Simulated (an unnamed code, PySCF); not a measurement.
Two spin states of each member, B-XY, Y = amino. Isolated molecules, 0 K electronic values unless said otherwise. Strings in code marks are SMILES.

Quantity: adiabatic spin-state energy, in kJ/mol. Coupled cluster starts from unrestricted HF for open shells and from restricted HF for singlets. Levels without diffuse functions put anions too high.

Level 1: B3LYP/aug-cc-pVTZ // PBE0-D3(BJ)/def2-TZVPD (unnamed code)
Level 2: PBE-D3(BJ)/def2-TZVPD // PBE0-D3(BJ)/def2-TZVPD (PySCF)
Level 3: r2SCAN/aug-cc-pVTZ // PBE0-D3(BJ)/def2-TZVPD (unnamed code)
Level 4: B3LYP/6-31G* // PBE0-D3(BJ)/def2-TZVPD (PySCF)

```csv
species,level 1,level 2,level 3,level 4
`N[B-]C=O`: multiplicity 3 minus multiplicity 1,60.4,56.4,38.85,42.3
`N[B-][AlH2]`: multiplicity 3 minus multiplicity 1,51.5,43.1,29.40,56.8
`C=C[B-]N`: multiplicity 3 minus multiplicity 1,65.4,63.3,40.60,37.35
```
